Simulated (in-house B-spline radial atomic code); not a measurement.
Checks on a self-consistent run for U²⁺, [Rn] 5f4. Method: Dirac-Hartree-Fock, average of configuration, Fermi nucleus of rms radius 5.8571 fm. Calculated with an all-electron radial atomic-structure program (B-spline basis).

| orbital | q | ε (Eh) | <1/r> | <r²> | small-component weight |
| --- | --- | --- | --- | --- | --- |
| 1s1/2 | 2 | -4279.41194 | 122.409 | 0.000262032 | 0.12726 |
| 2s1/2 | 2 | -806.44561 | 30.9592 | 0.00385769 | 0.030014 |
| 2p1/2 | 2 | -776.68671 | 30.88 | 0.00266431 | 0.030129 |
| 2p3/2 | 4 | -635.88046 | 22.7761 | 0.00382623 | 0.025492 |
| 3s1/2 | 2 | -206.90133 | 11.2781 | 0.0249107 | 0.010321 |
| 3p1/2 | 2 | -193.39838 | 11.1749 | 0.0224244 | 0.010265 |
| 3p3/2 | 4 | -160.62030 | 9.04182 | 0.0285133 | 0.00892 |
| 3d3/2 | 4 | -139.31800 | 8.92463 | 0.021462 | 0.0087747 |
| 3d5/2 | 6 | -132.71774 | 8.49283 | 0.0230843 | 0.008434 |
| 4s1/2 | 2 | -54.61857 | 4.81969 | 0.115566 | 0.0037179 |
| 4p1/2 | 2 | -48.49120 | 4.70887 | 0.11545 | 0.0036185 |
| 4p3/2 | 4 | -39.83870 | 4.00025 | 0.141932 | 0.0031378 |
| 4d3/2 | 4 | -30.03147 | 3.81347 | 0.14162 | 0.0029169 |
| 4d5/2 | 6 | -28.42830 | 3.66281 | 0.150167 | 0.0027916 |
| 5s1/2 | 2 | -12.89076 | 2.10884 | 0.505077 | 0.0011528 |
| 5p1/2 | 2 | -10.42700 | 1.99923 | 0.55022 | 0.0010639 |
| 5p3/2 | 4 | -8.39546 | 1.74297 | 0.674801 | 0.00090199 |
| 4f5/2 | 6 | -15.50375 | 3.38309 | 0.14448 | 0.0024289 |
| 4f7/2 | 8 | -15.09141 | 3.32659 | 0.148721 | 0.0023773 |
| 5d3/2 | 4 | -4.66666 | 1.51762 | 0.866234 | 0.00071098 |
| 5d5/2 | 6 | -4.35809 | 1.46044 | 0.923037 | 0.00067084 |
| 6s1/2 | 2 | -2.48232 | 0.8724 | 2.56894 | 0.00026605 |
| 6p1/2 | 2 | -1.70414 | 0.780224 | 3.17131 | 0.000218 |
| 6p3/2 | 4 | -1.35719 | 0.671547 | 4.09378 | 0.00016728 |
| 5f5/2 | 1.7143 | -0.67990 | 0.901417 | 2.765 | 0.0002787 |
| 5f7/2 | 2.2857 | -0.65462 | 0.875573 | 2.95468 | 0.00026451 |

Electron-electron repulsion V_ee = 9974.7751 hartree.

**Question.** What total energy follows from the eigenvalues?

**Answer.** The eigenvalues count the repulsion twice, so E = Σqε - V_ee = -18076.789 - 9974.775 = -28051.564 hartree; the run printed -28051.564.

**Question.** Does the Dirac virial theorem hold?

**Answer.** For a point nucleus E = -2c²Σq·w, with w the small-component weight. Here Σq·w = 0.7462 and c = 137.0360, so the ratio E/(-2c²Σq·w) is 1.000933; the finite nucleus accounts for the departure from 1.

**Question.** What diamagnetic shielding (Lamb formula) and susceptibility (Langevin formula) do the radii give?

**Answer.** σ = (α²/3)Σq<1/r> = 786.089/(3·137.036²) = 13953 ppm, and χ = -0.79199×10⁻⁶·Σq<r²> = -46.08×10⁻⁶ cm³/mol with Σq<r²> = 58.178 bohr². Both are non-relativistic formulas without the paramagnetism of open shells; for so heavy an element the full relativistic shielding is larger by tens of per cent and can be twice as large.

Run time: a run of the calculation behind this took 2.3 s (wall time) on one thread (processor not recorded).
